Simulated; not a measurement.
Starting geometry of a relaxation: Al(Me)(OSiH3) (intended: SMILES [CH3][Al][O][SiH3]), torsions set: O6-Al1-C2-H3 = 120 deg.

```xyz
10

Al     0.0849    -0.0108     1.1198
C     -1.4594     1.1716     1.7265
H     -2.1222     0.5726     2.3580
H     -2.0644     1.5988     0.9236
H     -1.0950     2.0016     2.3404
O      0.7218    -0.5558    -0.3481
Si     1.3595    -1.0910    -1.7591
H      0.2854    -1.7694    -2.4835
H      2.4435    -2.0057    -1.4016
H      1.8456     0.0879    -2.4757
```
Charge 0, spin multiplicity 2.

**Question.** Describe the outcome of relaxing it with PBE0/def2-TZVP, unrestricted.

**Answer.** After 12 energy evaluations the energy has fallen by 5.30 kcal/mol and the intended bonds are there. The end point (C1): first-order saddle, 48i cm⁻¹. The set torsions now read 121°. The lowest imaginary mode moves mainly H5, H3, H4.
Displaced along the imaginary mode, the structure relaxes by a further 0.13 kcal/mol and now the bonds are those of the previous point (now against before: another conformation, H–C–Al–O torsions 58/59/180° against 0/120/121°). The end point (Cs): minimum. The set torsions now read 59°.

Final geometry:
Bonds (Å): Al1–C2 1.968, Al1–O6 1.697, C2–H3 1.095, C2–H4 1.095, C2–H5 1.091, O6–Si7 1.625, Si7–H8 1.488, Si7–H9 1.489, Si7–H10 1.488; angles (°): C2–Al1–O6 116.8, Al1–C2–H3 109.1, Al1–C2–H4 109.1, Al1–C2–H5 112.9, H3–C2–H4 107.9, H3–C2–H5 108.8, H4–C2–H5 108.9, Al1–O6–Si7 163.6, O6–Si7–H8 110.0, O6–Si7–H9 111.1, O6–Si7–H10 110.0, H8–Si7–H9 108.5, H8–Si7–H10 108.7, H9–Si7–H10 108.5.

At the end point <S²> = 0.75. Bonds are judged by distance (1.2 times the sum of covalent radii, 1.32 for bridging hydrogen, 1.5 where pieces are held stiffly; atoms across a flat four-ring of two O, N, S or halogen bridges, and doubly bridged s-block atoms, are not joined).
